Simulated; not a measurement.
Basis sets compared for cis-[CrF2(en)2]+ (C4H16CrF2N4⁺). Charge 1, multiplicity 4. Geometry PBE-D4/def2-SVP. The program on 2 threads of AMD EPYC 7R13 on a shared host and a share (18 GiB) of an NVIDIA H100 80GB HBM3; times are rough, and most runs start from earlier orbitals.

```xyz
27

C    -0.1368   -2.4759    1.1303
C    -1.5153   -2.3126    0.4983
C     1.7319    2.0241   -0.8912
C     0.5005    1.9928   -1.7906
Cr   -0.3007    0.4001    0.5463
F    -0.1772    0.2111    2.3447
F    -1.3774    1.8568    0.4808
N     0.7927   -1.4718    0.5389
N    -1.9426   -0.9067    0.6757
N     1.2962    1.7666    0.4997
N    -0.2103    0.6966   -1.5993
H     1.1642   -1.8134   -0.3598
H     1.6023   -1.3572    1.1654
H     0.2328   -3.5156    1.0110
H    -0.1961   -2.2478    2.2127
H    -1.4741   -2.5290   -0.5909
H    -2.2323   -3.0344    0.9444
H    -2.1792   -0.7184    1.6648
H    -2.7751   -0.6664    0.1203
H     0.7811    2.5798    0.8782
H     2.0816    1.5883    1.1406
H     2.2630    2.9940   -0.9977
H     2.4501    1.2283   -1.1838
H    -0.2065    2.7864   -1.4785
H     0.7797    2.1692   -2.8503
H     0.2262   -0.0395   -2.1737
H    -1.1788    0.7947   -1.9361
```

Single mean-field runs in def2-TZVP are fitted with def2-universal-jkfit. Another isomer (quartet) lies 0.41 eV lower at PBE0-D4/def2-TZVP; other spin states weren't run for this one.

```json
{"level": "PBE-D4/def2-SVP", "functions": "251", "energy (Eh)": "-1623.7789", "HOMO (eV)": "-7.90", "LUMO (eV)": "-5.61", "wall time": "4.9 s"}
{"level": "PBE0-D4/def2-SVP", "functions": "251", "energy (Eh)": "-1623.8334", "HOMO (eV)": "-10.68", "LUMO (eV)": "-4.46", "wall time": "4.3 s"}
```

Question: Estimate the rows for PBE-D4/def2-TZVP (with forces), PBE0-D4/def2-TZVP.

Answer: 
| level | functions | energy (Eh) | HOMO (eV) | LUMO (eV) | wall time |
| --- | --- | --- | --- | --- | --- |
| PBE-D4/def2-TZVP (with forces) | 451 | -1624.5942 | -8.01 | -5.70 | 5.5 s |
| PBE0-D4/def2-TZVP | 451 | -1624.6398 | -10.71 | -4.37 | 5.5 s |
